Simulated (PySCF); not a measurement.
All values below come from PySCF 2.14.0 with PBE-D3(BJ)/def2-TZVP // BP86-D3(BJ)/def2-SVP. All species are isolated molecules in the gas phase. One relaxed conformer stands for a flexible species; it need not be the lowest. 

Reference species: [Ti(OCH3)4] (neutral, multiplicity 1).

```yaml
HOMO–LUMO gap: 4.41 eV
LUMO: -1.74 eV
coordination_number: 4
mean_distance_from_the_central_atom_to_its_bonded_neighbours: 1.803 Å
```

After one change: the HOMO–LUMO gap rises by 0.78 eV; the LUMO goes up by 0.35 eV; the coordination number is nearly the same; the mean distance from the central atom to its bonded neighbours goes up by 0.059 Å.

Question: Which change was made? The new species is one of these.
A. [V(=O)(OCH3)3]
B. [Nb(=O)(OCH3)3]
C. [Mo(=O)2(OCH3)2]
D. [W(=O)2(OCH3)2]

Answer: B, [Nb(=O)(OCH3)3]
